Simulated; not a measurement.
Isolated molecules relaxed with PBE0-D4/def2-TZVP; ΔE leaves out vibrations. CCSD(T)/CBS adds triple-zeta CCSD(T) − MP2 to the extrapolated MP2 energy (def2 sets, frozen cores). Functionals use def2-TZVPP. B3LYP here is the variant with VWN-RPA as its local correlation; programs differ in this. Elements past krypton have def2 core potentials. For Sn outer-core shells are correlated without core-valence functions, which leaves a few kJ/mol of doubt a bond. One conformer a species, not always the lowest.

Reaction (formal exchange of groups at the Sn–C bond): `C[CH](O)[SnH3]` + `c1ccccc1` → `[SnH3][c]1ccccc1` + `CCO`

`C[CH](O)[SnH3]`:

Z-matrix (Å, degrees):
```
C
C 1 1.514
H 1 1.093 2 111.2
H 1 1.098 2 110.7 3 119.2
H 1 1.093 2 111.4 3 -121.0
O 2 1.419 1 112.2 3 -179.9
Sn 2 2.169 1 112.7 3 61.8
H 2 1.099 1 109.4 3 -57.1
H 6 0.963 2 108.5 1 55.5
H 7 1.708 2 108.9 1 57.7
H 7 1.705 2 110.5 1 178.8
H 7 1.713 2 109.1 1 -61.1
```

`c1ccccc1`:

Z-matrix (Å, degrees):
```
C
C 1 1.387
C 1 1.388 2 120.0
H 1 1.084 2 120.0 3 -180.0
C 2 1.387 1 120.0 3 -0.0
H 2 1.084 1 120.0 3 180.0
C 3 1.387 1 120.0 2 0.0
H 3 1.084 1 120.0 2 180.0
C 5 1.388 2 120.0 1 0.0
H 5 1.084 2 120.0 1 180.0
H 7 1.084 3 120.0 1 180.0
H 9 1.084 5 120.0 2 180.0
```

`[SnH3][c]1ccccc1`:

Cartesian coordinates in Å:
```
Sn -2.385 -0.645 0.942
C -0.464 -0.130 0.178
C 0.610 -1.011 0.291
C 1.863 -0.670 -0.196
C 2.060 0.561 -0.805
C 1.000 1.446 -0.927
C -0.253 1.101 -0.439
H -2.495 -0.268 2.605
H -3.570 0.245 0.093
H -2.643 -2.321 0.742
H 0.476 -1.982 0.760
H 2.688 -1.367 -0.101
H 3.039 0.828 -1.187
H 1.147 2.408 -1.405
H -1.071 1.806 -0.549
```

`CCO`:

Cartesian coordinates in Å:
```
C -0.829 -0.204 -0.324
C 0.453 0.494 0.075
O 1.161 -0.193 1.087
H -1.373 0.380 -1.071
H -1.476 -0.346 0.544
H -0.623 -1.187 -0.760
H 0.233 1.480 0.491
H 1.089 0.651 -0.808
H 1.365 -1.075 0.765
```

```tsv
level	ΔE (kcal/mol)	difference from CCSD(T)/CBS
PBE-D4	-2.8	0.8
r2SCAN-D4	-2.9	0.7
B3LYP-D4	-3.2	0.4
ωB97X-V	-3.1	0.5
B2PLYP	-3.7	-0.1
PBE	-2.4	1.2
r2SCAN	-2.7	0.9
B3LYP	-2.6	1.0
HF/def2-TZVPP	-4.1	-0.5
MP2/def2-TZVPP	-5.4	-1.8
SCS-MP2/def2-TZVPP	-5.2	-1.6
CCSD/def2-TZVPP	-4.2	-0.6
CCSD(T)/def2-TZVPP	-4.5	-0.9
HF/def2-QZVPP	-4.1	-0.5
MP2/def2-QZVPP	-5.0	-1.4
CCSD/CBS(def2)	-3.3	0.3
CCSD(T)/CBS	-3.6	0
```

Largest T1 diagnostic among the species: 0.012.

CCSD(T)/CBS has its own doubt, a few kJ/mol and more with outer-core shells, so smaller differences from it don't rank the levels.

Wall-clock times of runs on species here (9 to 15 atoms): PBE-D4/def2-TZVPP single point (4 runs), 2.1 to 17 s each on 2 to 4 threads, plus one NVIDIA H100 GPU for one of the runs; r2SCAN-D4/def2-TZVPP single point (4 runs), 3.2 to 24 s each on 2 to 4 threads, plus one NVIDIA H100 GPU for one of the runs; PBE0-D4/def2-TZVP relaxation (4 runs), 14 to 49 s each on 2 to 4 threads, plus one NVIDIA H100 GPU for one of the runs; PBE0-D4/def2-TZVP vibrational analysis (2 runs), 63 s to 2.9 min each on 2 threads, plus one NVIDIA H100 GPU for one of the runs. They ran on Arm Neoverse V1 or Arm Neoverse V2 (where recorded). Some hosts and some GPUs were shared, so the times are rough. The program was a development build.
